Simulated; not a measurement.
Input: A basis named .json is the Basis Set Exchange file of that set.

Input:
```yaml
crystal:
  periodic: [false, false, false]
  atoms:
    - {symbol: Cs, position_ang: [-0.00000000, -0.00000000, -0.33804873]}
    - {symbol: F, position_ang: [0.00000000, 0.00000000, 2.06585338]}
basis:
  gaussian:
    orbitals: def2-QZVPPD.json
    fitting: {mean_field: def2-universal-jkfit, correlation: def2-QZVPPD-RIFIT.json}
total_charge: -1
magnetization: {spin_polarized: true, initial_magnetization: 1}
correlation: {method: mp2, electrons: outside_noble_gas}
```

### Question
Which total energy does the run end on?

### Answer
-119.69850 Eh (RI-MP2/def2-QZVPPD). The basis has 128 functions.
